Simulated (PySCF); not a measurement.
Structure problem from calculated spectra and properties.

Formula: C5H10O2Si.

| Quantity | Value |
| --- | --- |
| Dipole | 2.36 D [CAM-B3LYP/def2-SVPD] |
| UV, first state | lowest singlet excitation: 2.81 eV (441 nm, f = 0.002) [TDDFT CAM-B3LYP/def2-SVPD] |
| Rotational structure | rotational constants A, B, C: 2.387, 1.080, 0.991 GHz [GFN2-xTB] |
| NMR, other nuclei | isotropic shieldings of nuclei other than C and H, by class: -526 (1 O), -349 (1 O), 391 (1 Si) ppm [GIAO PBE0/pcSseg-1] |
| 1H NMR | chemical shifts (computed TMS as zero) by class: 9.93 (1 H), 4.17 (2 H), 1.86 (1 H), 1.17 (6 H) ppm [GIAO PBE0/pcSseg-1] |
| Polarisability | 92.0 au [CAM-B3LYP/def2-SVPD] |
| 13C NMR | chemical shifts (computed TMS as zero) by class: 250.7 (1 C), 203.5 (1 C), 21.4 (2 C), 15.2 (1 C) ppm [GIAO PBE0/pcSseg-1] |

The electronic properties come from PySCF, for the isolated species, density fitting. Levels stand in brackets. Geometry: GFN2-xTB, one conformer, isolated molecule. Each NMR value is the plain mean over a class of atoms that symmetry, rotation or inversion makes alike.

Task: Propose a structure and show how it fits.

Result: Numbering: `[CH3:1][CH:2]([CH3:3])[SiH2:4][C:5](=[O:6])[CH:7]=[O:8]`. Its formula, C5H10O2Si, gives 2 degrees of unsaturation: 0 rings and 2 π bonds in the structure found. 5 carbons fall into 4 classes; from least to most shielded: carbonyl carbon [C5] (250.7 ppm), aldehyde carbon [C7] (203.5 ppm), methyl carbon [C1/C3] (21.4 ppm, 2 C), sp3 carbon bound to silicon [C2] (15.2 ppm). Hydrogen classes from least to most shielded: 1 H on an aldehyde carbon, C7 (9.93 ppm), 2 H on an SiH2 silicon, Si4 (4.17 ppm, a mean of values up to 0.8 ppm apart in this geometry), 1 H on an sp3 carbon bound to silicon, C2 (1.86 ppm), 6 H on 2 methyl carbons, C1/C3 (1.17 ppm, a mean of values up to 0.5 ppm apart in this geometry). The other shieldings belong to: -526 ppm, carbonyl oxygen [O6]; -349 ppm, aldehyde oxygen [O8]; 391 ppm, SiH2 silicon [Si4]. S1 is mainly HOMO→LUMO (weight 0.92); the largest Löwdin shares of the orbital it empties are 0.36 on the carbonyl oxygen, 0.17 on the aldehyde oxygen, 0.16 on the carbonyl carbon and 0.10 on the SiH2 silicon, of the orbital it fills 0.26 on the carbonyl carbon, 0.23 on the aldehyde carbon, 0.21 on the carbonyl oxygen and 0.16 on the aldehyde oxygen. The optimised geometry has point group C1 and is an asymmetric top. Structure: `CC(C)[SiH2]C(=O)C=O`. Computed isomers that give other values at the same levels: `C[SiH](C)CC(=O)C=O` (smallest rotational constant: 0.903 GHz; this holds for the one conformer computed); `C=C1O[SiH2]CC[C@H]1O` (13C chemical shifts (computed TMS as zero) by class: 168.1 (1 C), 91.7 (1 C), 74.3 (1 C), 30.6 (1 C), 6.1 (1 C) ppm); `C=C[C@]1(O)C[Si@@H](O)C1` (13C chemical shifts (computed TMS as zero) by class: 157.4 (1 C), 112.7 (1 C), 76.8 (1 C), 40.9 (2 C) ppm). The assignments are read from this structure; whether some other isomer fits the data as well wasn't checked.

Conformer computed: `[CH3:1][CH:2]([CH3:3])[SiH2:4][C:5](=[O:6])[CH:7]=[O:8]`: C1–C2–Si4–C5 -58°, C2–Si4–C5–O6 106°, Si4–C5–C7–O8 69°.

Wall time of the runs with 18 atoms in the input: PBE0/pcSseg-1 NMR shielding (3 runs), 34 s to 2 min each; TDDFT CAM-B3LYP/def2-SVPD (2 runs), 77 s to 3.1 min each. They ran on one thread of Arm Neoverse V1 or Intel Xeon at 2.5 GHz. This isn't a like-for-like benchmark. The hosts were shared with other jobs.
